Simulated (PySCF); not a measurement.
Dipole moment (D) of eight silicon and germanium compounds: PBE beside CAM-B3LYP, computed with PySCF for isolated molecules in the bases named; differences from unrounded values. The eight are the first of their class met in an unordered collection, after screening for sound electronic states; none was chosen by its value, except that the dipole had to exceed 0.05 D. Each molecule has one DFT geometry for both levels.

| molecule | basis | CAM-B3LYP | PBE | difference |
|---|---|---|---|---|
| H11NSi4, SMILES [SiH3]N[SiH2][SiH2][SiH3] | def2-TZVP | 0.87 | 0.86 | -0.01 |
| C2H8FNSi2, SMILES N[Si@H]([SiH2]F)C=C | def2-TZVP | 2.14 | 2.00 | -0.15 |
| ClGe2H5, SMILES [Cl][GeH2][GeH3] | def2-TZVPD | 2.23 | 2.05 | -0.18 |
| C2H4F2Si, SMILES F/C=C(/F)[SiH3] | def2-TZVP | 0.21 | 0.21 | 0.00 |
| Ge(Cl)(Me)(OH)2 (CH₅ClGeO₂), SMILES [CH3][Ge]([OH])([OH])[Cl] | def2-TZVP | 0.75 | 0.76 | 0.01 |
| C2H13NSi3, SMILES C[SiH](C)N[SiH2][SiH3] | def2-TZVP | 0.88 | 0.99 | 0.11 |
| C3H7FSi, SMILES [C@@H]1(F)[C@H](C1)[SiH3] | def2-TZVP | 1.23 | 1.03 | -0.21 |
| Si(H)2(OMe)(NH2) (CH₇NOSi), SMILES CO[SiH2]N | def2-TZVP | 0.52 | 0.61 | 0.10 |

PBE lies below CAM-B3LYP in 4 and above it in 3 of the eight; the mean signed difference is -0.04 and the largest -0.21 D.
